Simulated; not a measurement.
Values are calculated unless marked as measured or tabulated.
All-electron atom: Rg XXXIX in [Xe] 4f14 5d(3/2: 4, 5/2: 1) (not the ground configuration).

Code: a radial shooting solver on a logarithmic mesh with Libxc functionals. Model: Dirac Kohn-Sham, relativistic LDA (MacDonald-Vosko exchange, VWN5 correlation), spin-unpolarised, spherical densities, finite nucleus; Fermi nuclear charge, rms radius 6.05 fm (estimated from 0.836 A^(1/3) + 0.57 fm).

Energy parts (eV):
total: -1233760.24
kinetic: 1738480.42
electron-nucleus: -3303602.01
Hartree: 344096.38
exchange-correlation: -12735.03

Orbitals (lengths in bohr, moments of r in powers of bohr; <r^-3> diverges for s and p1/2):
[
 {"orbital": "1s1/2", "occ.": "2", "eigenvalue (eV)": "-186294.6", "<r^-3>": "-", "small-component weight": "1.99e-01"},
 {"orbital": "2s1/2", "occ.": "2", "eigenvalue (eV)": "-38700.31", "<r^-3>": "-", "small-component weight": "4.91e-02"},
 {"orbital": "2p1/2", "occ.": "2", "eigenvalue (eV)": "-37728.90", "<r^-3>": "-", "small-component weight": "4.97e-02"},
 {"orbital": "2p3/2", "occ.": "4", "eigenvalue (eV)": "-27634.62", "<r^-3>": "70630", "small-component weight": "3.79e-02"},
 {"orbital": "3s1/2", "occ.": "2", "eigenvalue (eV)": "-11264.78", "<r^-3>": "-", "small-component weight": "1.73e-02"},
 {"orbital": "3p1/2", "occ.": "2", "eigenvalue (eV)": "-10793.11", "<r^-3>": "-", "small-component weight": "1.74e-02"},
 {"orbital": "3p3/2", "occ.": "4", "eigenvalue (eV)": "-8347.827", "<r^-3>": "19180", "small-component weight": "1.39e-02"},
 {"orbital": "3d3/2", "occ.": "4", "eigenvalue (eV)": "-7612.998", "<r^-3>": "3486", "small-component weight": "1.38e-02"},
 {"orbital": "3d5/2", "occ.": "6", "eigenvalue (eV)": "-7185.900", "<r^-3>": "2345", "small-component weight": "1.30e-02"},
 {"orbital": "4s1/2", "occ.": "2", "eigenvalue (eV)": "-4055.610", "<r^-3>": "-", "small-component weight": "6.82e-03"},
 {"orbital": "4p1/2", "occ.": "2", "eigenvalue (eV)": "-3825.674", "<r^-3>": "-", "small-component weight": "6.75e-03"},
 {"orbital": "4p3/2", "occ.": "4", "eigenvalue (eV)": "-3118.959", "<r^-3>": "5716", "small-component weight": "5.40e-03"},
 {"orbital": "4d3/2", "occ.": "4", "eigenvalue (eV)": "-2761.640", "<r^-3>": "1021", "small-component weight": "5.19e-03"},
 {"orbital": "4d5/2", "occ.": "6", "eigenvalue (eV)": "-2644.035", "<r^-3>": "663.1", "small-component weight": "4.91e-03"},
 {"orbital": "4f5/2", "occ.": "6", "eigenvalue (eV)": "-2175.968", "<r^-3>": "182.6", "small-component weight": "4.58e-03"},
 {"orbital": "4f7/2", "occ.": "8", "eigenvalue (eV)": "-2140.654", "<r^-3>": "165.9", "small-component weight": "4.46e-03"},
 {"orbital": "5s1/2", "occ.": "2", "eigenvalue (eV)": "-1865.058", "<r^-3>": "-", "small-component weight": "2.83e-03"},
 {"orbital": "5p1/2", "occ.": "2", "eigenvalue (eV)": "-1759.177", "<r^-3>": "-", "small-component weight": "2.75e-03"},
 {"orbital": "5p3/2", "occ.": "4", "eigenvalue (eV)": "-1526.753", "<r^-3>": "1951", "small-component weight": "2.29e-03"},
 {"orbital": "5d3/2", "occ.": "4", "eigenvalue (eV)": "-1366.138", "<r^-3>": "337.4", "small-component weight": "2.13e-03"},
 {"orbital": "5d5/2", "occ.": "1", "eigenvalue (eV)": "-1327.605", "<r^-3>": "220.6", "small-component weight": "2.05e-03"}
]

The highest occupied level is 5d5/2 at -1327.6 eV. Summed over all electrons, <r^2> = 6.306 bohr^2, which gives a Langevin (diamagnetic) susceptibility term of -4.99 x 10^-6 cm^3/mol.

The calculation behind this took 0.13 s of wall time on one thread (processor not recorded).
